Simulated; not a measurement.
Species: Pa3+. Configuration: [Rn] 5f2.

Method: scalar-relativistic Kohn-Sham, r2SCAN, spin-polarised, spherical densities, finite nucleus; open shells are filled with parallel spins first (spin-orbit coupling, left out, can overturn this in heavy ions); meta-GGA in the generalised Kohn-Sham scheme; Fermi nuclear charge, rms radius 5.6995 fm; computed with a radial shooting solver on a logarithmic mesh with Libxc functionals.

Energy parts (hartree):
part                       energy
total                 -27192.5217
kinetic                31800.7001
electron-nucleus      -68602.8257
Hartree                10072.0328
exchange-correlation    -462.4289

Orbitals (lengths in bohr, moments of r in powers of bohr; r(max) is where P^2 peaks; r(90%) holds 90 % of the orbital's charge):
| orbital | occ. | eigenvalue (hartree) | r(max) | <r^4> | r(90%) | <r> |
|---|---|---|---|---|---|---|
| 1s down | 1 | -4154.128 | 0.008288 | 2.079e-07 | 0.0257 | 0.01388 |
| 1s up | 1 | -4154.128 | 0.008288 | 2.079e-07 | 0.0257 | 0.01388 |
| 2s down | 1 | -775.4873 | 0.04911 | 0.00002861 | 0.0910 | 0.05826 |
| 2s up | 1 | -775.4870 | 0.04911 | 0.00002861 | 0.0910 | 0.05826 |
| 2p down | 3 | -647.0645 | 0.04184 | 0.00002577 | 0.0885 | 0.05413 |
| 2p up | 3 | -647.0643 | 0.04184 | 0.00002577 | 0.0885 | 0.05413 |
| 3s up | 1 | -196.1907 | 0.1388 | 0.001008 | 0.221 | 0.1502 |
| 3s down | 1 | -196.1823 | 0.1388 | 0.001008 | 0.221 | 0.1502 |
| 3p up | 3 | -160.3031 | 0.1413 | 0.001194 | 0.231 | 0.1542 |
| 3p down | 3 | -160.2944 | 0.1413 | 0.001194 | 0.231 | 0.1542 |
| 3d up | 5 | -128.4786 | 0.1156 | 0.0009232 | 0.217 | 0.1403 |
| 3d down | 5 | -128.4722 | 0.1156 | 0.0009231 | 0.217 | 0.1403 |
| 4s up | 1 | -50.53731 | 0.3096 | 0.02050 | 0.466 | 0.3258 |
| 4s down | 1 | -50.53305 | 0.3096 | 0.02050 | 0.466 | 0.3259 |
| 4p up | 3 | -38.76392 | 0.3301 | 0.02829 | 0.506 | 0.3502 |
| 4p down | 3 | -38.76097 | 0.3301 | 0.02829 | 0.506 | 0.3502 |
| 4d up | 5 | -26.64454 | 0.3335 | 0.03588 | 0.538 | 0.3640 |
| 4d down | 5 | -26.64106 | 0.3335 | 0.03587 | 0.538 | 0.3641 |
| 4f up | 7 | -13.75518 | 0.2914 | 0.04268 | 0.562 | 0.3624 |
| 4f down | 7 | -13.74800 | 0.2915 | 0.04261 | 0.562 | 0.3623 |
| 5s up | 1 | -11.80435 | 0.6477 | 0.3844 | 0.966 | 0.6845 |
| 5s down | 1 | -11.77915 | 0.6471 | 0.3822 | 0.965 | 0.6836 |
| 5p up | 3 | -8.20643 | 0.7183 | 0.6316 | 1.09 | 0.7695 |
| 5p down | 3 | -8.16950 | 0.7175 | 0.6271 | 1.09 | 0.7681 |
| 5d up | 5 | -4.32293 | 0.8150 | 1.336 | 1.32 | 0.9081 |
| 5d down | 5 | -4.27266 | 0.8136 | 1.329 | 1.32 | 0.9061 |
| 6s up | 1 | -2.55041 | 1.388 | 9.132 | 2.14 | 1.508 |
| 6s down | 1 | -2.49956 | 1.391 | 9.429 | 2.16 | 1.517 |
| 6p up | 3 | -1.66482 | 1.643 | 19.60 | 2.59 | 1.815 |
| 6p down | 3 | -1.62565 | 1.649 | 20.23 | 2.61 | 1.829 |
| 5f up | 2 | -0.89594 | 1.106 | 13.78 | 2.36 | 1.475 |
| 5f down | 0 | -0.83709 | 1.104 | 14.32 | 2.38 | 1.482 |

The highest occupied level is 5f up at -24.380 eV. Spin moment in Bohr magnetons: 2. The spin density at the nucleus is -2.21 e/bohr^3 (1s 0.04, 2s -0.16, 3s -5.34, 4s 6.68, 5s -25.45, 6s 22.01). For comparison, the ionisation energy in NIST's Atomic Spectra Database is 30.9 eV (semi-empirical). In exact Kohn-Sham theory the highest level is minus the ionisation energy, but local and semilocal functionals leave it too shallow, through self-interaction and a potential that decays too fast; potentials with the right tail come closer. The density falls to 0.001 e/bohr^3 at r = 3.62 bohr. Summed over all electrons, <r^2> = 52.24 bohr^2, which gives a Langevin (diamagnetic) susceptibility term of -41.4 x 10^-6 cm^3/mol.

The calculation behind this took 0.3 s (wall time) on one thread (processor not recorded).
